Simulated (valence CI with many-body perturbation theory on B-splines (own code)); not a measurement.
Rf63+: key properties

Level of theory: configuration interaction combined with many-body perturbation theory (CI+MBPT): five valence electrons over a frozen Dirac-Fock core [Kr], a basis of 7 s, 7 p, 8 d, 6 f, 4 g, 1 h functions for each j, with the one-electron correlation potential Σ1 (screened to all orders), the two-electron term Σ2, the three-electron term Σ3, Breit, model QED; selected single and double excitations, second order for the rest (own B-spline code, finite nucleus).

The last digits are not significant, and no measured levels were compared; by estimate large intervals hold to a few tenths of a per cent, small ones and those within an open d or f shell to about a per cent. The list stops below the first excitations out of the core. Only levels of the ground parity were solved; by the run's estimate the other parity begins above the list, which can be wrong where configurations are misplaced.

Levels are named by their leading jj configuration (3d3/2^4 stands for four electrons in 3d with j = 3/2), which in mixed levels can hold well under half, so a name can repeat and another be missing.

Rates and lifetimes use the calculated energies. Strong lines usually hold to 10 to 20 %, long lifetimes can be off by a factor of two.

(1) What is the ground level?

(2) What is the ionisation energy?

(3) How well does LS coupling describe the low levels?

## Answers

(1) (4d3/2^4 4d5/2) J=5/2, composition 28 % 4d⁵ ²D + 22 % 4d⁵ ⁴P + 21 % 4d⁵ ²F, g = 1.220.

(2) 4289.2 eV; NIST lists 4287 ± 19 eV (theoretical).

(3) Among the lowest 20 levels the leading LS term, summed over configurations, holds 50 % on average. For single configurations the figures are 50 % in LS and 99 % in jj coupling. Terms mix most in the J = 5/2 level at 0.00 eV, where the leading one holds 28 %.

Cost: the calculation behind this took 2.4 min of wall time on one thread of Intel Xeon 6975P-C (Granite Rapids). The host was shared, so the time is rough.
